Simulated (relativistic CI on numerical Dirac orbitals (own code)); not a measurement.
Inner-shell lines of Ts98+

These numbers are calculated, not measured: Dirac-Coulomb-Breit CI, separate exchange-only KLI orbitals for each configuration, model QED (radiative potential, 1s self-energy scaled to tabulated hydrogen-like ionisation energies up to Z = 110 and extrapolated), valence Slater integrals scaled by 0.85 (own radial code, finite nucleus).

Configurations in the expansion (outside the closed core 1s2 2s2 3s2 3p6): 2p6.3d, 2p5.3d2, 2p5.3d.4s, 2p5.3d.4d. Levels of other configurations are missing.

The table holds the strongest lines. The upper levels have an inner-shell vacancy. Auger decay, open to those above the ionisation limit, is not computed, and radiative decays to configurations outside the model are missing too. Absolute energies can be off by a few tenths of a per cent, and at this charge the scaling can make term splittings too narrow, so close lines can change order. LS names give the leading component, which can be well under half, for lower levels too. Brackets number the levels in order of energy.

| E (eV) | Upper | Lower | A (s⁻¹) | gA (s⁻¹) |
| --- | --- | --- | --- | --- |
| 24078.1 | 2p5.3d2 2F°_7/2 [26] | 2p6.3d 2D_5/2 [2] | 2.72e+15 | 2.18e+16 |
| 24108.8 | 2p5.3d2 2D°_3/2 [20] | 2p6.3d 2D_3/2 [1] | 1.45e+16 | 5.82e+16 |
| 24109.3 | 2p5.3d2 2F°_7/2 [28] | 2p6.3d 2D_5/2 [2] | 5.77e+15 | 4.62e+16 |
| 24117.2 | 2p5.3d2 2P°_1/2 [21] | 2p6.3d 2D_3/2 [1] | 1.70e+16 | 3.41e+16 |
| 24118.2 | 2p5.3d2 2F°_5/2 [22] | 2p6.3d 2D_3/2 [1] | 1.62e+16 | 9.69e+16 |
| 24129.5 | 2p5.3d2 2P°_3/2 [29] | 2p6.3d 2D_5/2 [2] | 5.38e+15 | 2.15e+16 |
| 24130.8 | 2p5.3d2 2D°_5/2 [30] | 2p6.3d 2D_5/2 [2] | 2.01e+16 | 1.20e+17 |
| 24136.9 | 2p5.3d2 2P°_3/2 [31] | 2p6.3d 2D_5/2 [2] | 1.06e+16 | 4.25e+16 |
| 31184.4 | 2p5.3d.4d 2F°_5/2 [73] | 2p6.3d 2D_3/2 [1] | 4.36e+15 | 2.62e+16 |
| 31190.1 | 2p5.3d.4d 2P°_3/2 [100] | 2p6.3d 2D_5/2 [2] | 4.90e+15 | 1.96e+16 |
| 31207.8 | 2p5.3d.4d 2F°_7/2 [104] | 2p6.3d 2D_5/2 [2] | 2.71e+15 | 2.17e+16 |
| 37419.2 | 2p5.3d2 4G°_5/2 [109] | 2p6.3d 2D_3/2 [1] | 3.03e+15 | 1.82e+16 |
| 37441.8 | 2p5.3d2 2D°_3/2 [110] | 2p6.3d 2D_3/2 [1] | 1.82e+16 | 7.28e+16 |
| 37457.0 | 2p5.3d2 2D°_5/2 [116] | 2p6.3d 2D_5/2 [2] | 9.87e+15 | 5.92e+16 |
| 37465.6 | 2p5.3d2 2F°_7/2 [118] | 2p6.3d 2D_5/2 [2] | 1.16e+16 | 9.25e+16 |
| 37470.5 | 2p5.3d2 2P°_1/2 [111] | 2p6.3d 2D_3/2 [1] | 9.09e+15 | 1.82e+16 |
| 37472.2 | 2p5.3d2 2P°_3/2 [119] | 2p6.3d 2D_5/2 [2] | 1.13e+16 | 4.53e+16 |
| 44922.3 | 2p5.3d.4d 2F°_5/2 [136] | 2p6.3d 2D_3/2 [1] | 4.53e+15 | 2.72e+16 |
| 44947.8 | 2p5.3d.4d 2D°_5/2 [152] | 2p6.3d 2D_5/2 [2] | 4.11e+15 | 2.47e+16 |
| 44951.6 | 2p5.3d.4d 2F°_7/2 [154] | 2p6.3d 2D_5/2 [2] | 4.61e+15 | 3.69e+16 |

Time and hardware: the run behind this took 0.23 s (wall time) on one thread (processor not recorded).
